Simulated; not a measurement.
A set of 12 reactions (substitution), with CCSD(T)/CBS values in kJ/mol:

```
                                                                           reaction     ΔE
                                             `[SiH3]CSSS` + HI → `[SiH3]CI` + `SSS`    2.6
                                      `NC[SiH2]Cl` + `O=CO` → `O=COC[SiH2]Cl` + NH₃    8.8
                 `CB1CN1` + `[OH][GeH]([OH])[Cl]` → `C[O][GeH]([OH])[Cl]` + `B1CN1`  105.6
                                       `SC1=C[SiH2]1` + HCl → `ClC1=C[SiH2]1` + H₂S   32.3
                                         `BSC(=C)Cl` + H₂Te → `C=C(Cl)[TeH]` + `BS`  -10.6
                                            `CSC(=O)O` + CH₃OH → `COC(=O)O` + CH₃SH  -26.1
       `CC(F)C1=C[SiH2]1` + `[NH2][GaH][OH]` → `CC(F)[O][GaH][NH2]` + `C1=C[SiH2]1`   16.6
                   `C[As](C)C` + `O[SiH](O)[SiH3]` → `CO[SiH](O)[SiH3]` + `C[AsH]C`   78.9
                                          `CCCCCSCCCCC` + H₂S → `CCCCCS` + `CCCCCS`    8.2
                                          `C#CC(F)(F)F` + H–F → `FC(F)(F)F` + `C#C`   -9.2
                                    `C=C(C)C(O)=S` + `CCSS` → `CCSSC` + `C=CC(O)=S`   12.3
`C[N](C)[AlH][NH2]` + `[CH3][Y]([OH])[F]` → `C[O][Y]([CH3])[F]` + `C[NH][AlH][NH2]`   26.0
```

Calculated with an electronic-structure code (gas phase, PBE0-D4/def2-TZVP geometries, no zero-point term in ΔE). CCSD(T)/CBS is the MP2 limit (def2-TZVPP, def2-QZVPP) plus CCSD(T) − MP2 in def2-TZVPP, frozen cores. This one scheme is used for every species. Functionals use def2-TZVPP. B3LYP here is the variant with VWN-RPA as its local correlation; programs differ in this. def2 core potentials past Kr. For As, Ga, Ge, I, Te, Y outer-core shells are correlated without core-valence functions, which leaves a few kJ/mol of doubt a bond. Scalar relativity is left out up to krypton. Each species was taken in one conformer, which may not be the lowest.

(1) Give the mean, mean absolute and largest difference (level minus CCSD(T)/CBS, kJ/mol) for: PBE-D4, r2SCAN-D4, PBE0-D4, B3LYP-D4, ωB97X-V, ωB97M-V, PBE, r2SCAN, PBE0, B3LYP, CCSD/def2-TZVPP, MP2/def2-QZVPP, SCS-MP2/def2-QZVPP, HF/CBS(def2). (Estimate.)

The largest T1 diagnostic in the set is 0.018, for `C=CC(O)=S` (customary mark 0.02).

CCSD(T)/CBS is a level of theory with its own doubt, and the functionals carry their triple-zeta basis error, so these figures describe this set and don't rank the functionals.

Results:

(1) The program gave:
```csv
level,mean,mean absolute,largest
PBE-D4,1.4,4.0,10.5
r2SCAN-D4,-0.5,4.3,-10.9
PBE0-D4,0.8,3.8,10.0
B3LYP-D4,-1.8,4.2,-10.5
ωB97X-V,-2.8,5.1,-11.8
ωB97M-V,-1.3,3.7,-11.0
PBE,-0.6,4.9,-9.9
r2SCAN,-1.3,4.6,-11.8
PBE0,-1.0,5.0,-9.9
B3LYP,-4.8,6.1,-13.5
CCSD/def2-TZVPP,-2.3,3.7,-11.0
MP2/def2-QZVPP,3.3,3.6,8.7
SCS-MP2/def2-QZVPP,-0.4,1.4,-2.9
HF/CBS(def2),-11.7,12.7,-32.7
```

Wall-clock times of runs on species here (2 to 33 atoms): PBE-D4/def2-TZVPP single point (46 runs), 0.2 to 6.5 s each on 2 to 11 threads, plus one NVIDIA H100 GPU for 3 of the runs; B97M-V/def2-TZVPP single point (43 runs), 0.45 to 18 s each on 2 to 11 threads, plus one NVIDIA H100 GPU for 3 of the runs; CCSD(T)/def2-QZVPP single point (14 runs), 0.75 s to 8.6 min each on 2 to 4 threads, plus one NVIDIA H100 GPU for 2 of the runs; PBE0-D4/def2-TZVP vibrational analysis (41 runs), 1.2 s to 4.7 min each on 2 to 4 threads, plus one NVIDIA H100 GPU for 2 of the runs. They ran on various AMD EPYC, Arm Neoverse and Intel Xeon processors (where recorded). Some hosts and some GPUs were shared with other jobs. The program was a development build.
